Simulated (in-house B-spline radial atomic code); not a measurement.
How numerical settings move a run on Db2+, [Rn] 5f14 6d2 7s1. Computed with an all-electron radial atomic-structure program (B-spline basis): Dirac-Kohn-Sham LDA VWN5, spherical fractional occupations, Fermi nucleus of rms radius 5.95995 fm.

Command:
```bash
python run_scf.py task.json out
```
Settings of the sound reference run:
```
Z                105
electrons        103
configuration    [Rn] 5f14 6d2 7s1
hamiltonian      dirac
method           lda,vwn
spin_polarised   False
nucleus          fermi
rms_radius       5.959948
mass_number      268
atomic_mass      268.1257
speed_of_light   137.036
knot_spacing     0.22
spline_order     8
gauss_points     12
box_radius       22.22
max_iterations   70
damping          0.5
damped_steps     3
diis_vectors     10
tolerance        1e-08
start            Thomas-Fermi
```

Cost of the run: 2.6 s on 1 thread of Arm Neoverse N1, with other jobs on the host.

It converges in 10 iterations to -39699.301986 hartree, with 6d5/2 at -18.4133 eV. The other runs change the listed settings, some to values that make no sense; their results aren't properties of the atom or ion. Radii are in bohr (the nuclear one in fm), a minus after a letter asks for a j subshell, and «unchanged» means within 1e-8 hartree. The run stops when the residual is below 10 × tolerance × max(1, Z/10), or a noise floor if that is larger, and the energy moves by less than 1e-8 × √|E| hartree; so very loose and very tight tolerances often act alike.

```tsv
changed settings	outcome
first_knot = 9.52e-05	converged in 10 iterations, energy -1.46e-04 hartree from the reference, 6d5/2 level +3.5e-07 eV
spline_order = 7, max_iterations = 100, diis_vectors = 1, start = bare nucleus	not converged after 100 iterations, last residual 4.1e+00, last energy +2.81e+02 hartree from the reference
first_knot = 9.52e-06	converged in 10 iterations, energy +7.03e-06 hartree from the reference
max_iterations = 2	not converged after 2 iterations, last residual 3.5e-01, last energy +1.11e+00 hartree from the reference
gauss_points = 6	converged in 10 iterations, energy +5.59e-07 hartree from the reference
gauss_points = 5	converged in 10 iterations, energy -1.20e-05 hartree from the reference
first_knot = 0.00952	converged in 10 iterations, energy +6.54e+01 hartree from the reference, 6d5/2 level -2.8e-02 eV
knot_spacing = 1, max_iterations = 60, damped_steps = 0	converged in 8 iterations, energy +1.42e+03 hartree from the reference, 6d5/2 level -1.3e+01 eV (the program warns: 6d5/2 reaches the box edge; 2s1/2 reaches the box edge)
gauss_points = 3	converged in 10 iterations, energy +9.72e-02 hartree from the reference, 6d5/2 level -3.2e-05 eV
gauss_points = 16, first_knot = 0.0286, max_iterations = 50, damped_steps = 8, diis_vectors = 2	converged in 14 iterations, energy +5.44e+02 hartree from the reference, 6d5/2 level -2.5e-01 eV
electrons = 104, configuration = [Rn] 5f14 6d2 7s1 8s-1, max_iterations = 100	stopped with error: j subshells need the Dirac Hamiltonian and l > 0
first_knot = 0.00286	converged in 10 iterations, energy +1.68e+01 hartree from the reference, 6d5/2 level -4.9e-03 eV
first_knot = 9.52e-07	converged in 10 iterations, energy +7.70e-06 hartree from the reference
max_iterations = 5	not converged after 5 iterations, last residual 2.0e-02, last energy +1.17e-02 hartree from the reference
method = hf, spin_polarised = True	stopped with error: spin polarisation is not served with the Dirac Hamiltonian
knot_spacing = 0.75, box_radius = 1.33, max_iterations = 60, tolerance = 1e-05, start = bare nucleus	converged in 9 iterations, energy +1.18e+02 hartree from the reference, 6d5/2 level +3.7e+02 eV (the program warns: 6d5/2 has a positive eigenvalue: unbound, held by the box; 6s1/2 has a positive eigenvalue: unbound, held by the box)
```

Task: What happens with gauss_points = 4?

Result: Converged in 10 iterations, energy +2.34e-04 hartree from the reference, 6d5/2 level +4.0e-07 eV.

Task: What happens with max_iterations = 12?

Result: Converged in 10 iterations, energy unchanged.

Task: What happens with max_iterations = 3?

Result: Not converged after 3 iterations, last residual 9.8e-02, last energy +9.08e-02 hartree from the reference.

Task: What happens with first_knot = 0.0286?

Result: Converged in 10 iterations, energy +5.87e+02 hartree from the reference, 6d5/2 level -2.6e-01 eV.
